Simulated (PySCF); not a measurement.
**FrH at TPSSh**

Level: TPSSh. Fr cc-pVTZ-X2C, H cc-pVTZ-DK; spin-free X2C with a Gaussian nucleus (PySCF 2.14).

| Item | Value |
| --- | --- |
| state | ¹Σ⁺ (singlet), closed shell |
| bond length | 2.523 Å |
| harmonic wavenumber | 895 cm⁻¹ |
| force constant | 0.474 mdyn/Å |
| rotational constant Be | 2.640 cm⁻¹ |
| anharmonicity ωexe | 12.6 cm⁻¹ |
| vibration–rotation constant αe | 0.0578 cm⁻¹ |
| HOMO–LUMO gap | 2.44 eV |
| bond order (Mayer) | 0.85 |
| dipole moment (positive dipole means Fr(−)H(+)) | -7.25 D |

Spin–orbit coupling is left out.
